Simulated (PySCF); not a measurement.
**Ionisation energy of Rn⁴⁰⁺ by level of theory**

Rn⁴⁰⁺ [Kr] 4d10 → Rn⁴¹⁺ [Kr] 4d9 [4d3/2^4 4d5/2^5, M_J = 5/2], as a difference of total energies. All numbers are calculated (PySCF 2.14, the two-component X2C-1e Hamiltonian, in an even-tempered Gaussian basis (16 s from 4.8 bohr⁻², ratio 2.8; 14 p from 6.2 bohr⁻², ratio 2.8; 9 d from 6.2 bohr⁻², ratio 2.8; 3 f from 29 bohr⁻², ratio 3)). Correlated levels: [Ar] 3d10 frozen; the 90 highest virtual spinors dropped. "Screened" scales the spin-orbit matrix elements by Boettger's factors to mimic the two-electron term; Breit and QED terms are absent.

```tsv
method	ionisation energy (eV)
GHF (spin-free)	2047.4
GMP2 (spin-free)	2047.8
GHF (screened spin-orbit)	2031.1
GMP2 (screened spin-orbit)	2031.5
```

Breit and QED terms and the two-electron picture change are absent.

The spin-free rows lack the spin-orbit shift.

For comparison: 2033 ± 4 eV (theoretical estimate listed by NIST; NIST Atomic Spectra Database, ionization energies).
